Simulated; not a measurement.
Species: C2H6BN, SMILES `C(=N\C)/B` with one electron removed (charge 1, multiplicity 2), formula C$_{2}$H$_{6}$BN.

Q: How many basis functions does frozen-core CCSD(T)/cc-pVTZ // B3LYP-D3(BJ)/def2-TZVP use, how many core orbitals are frozen, and how many electrons are correlated?

A: 204 basis functions and 4 frozen orbitals, which leaves 21 correlated electrons. Core time is of the order of minutes.
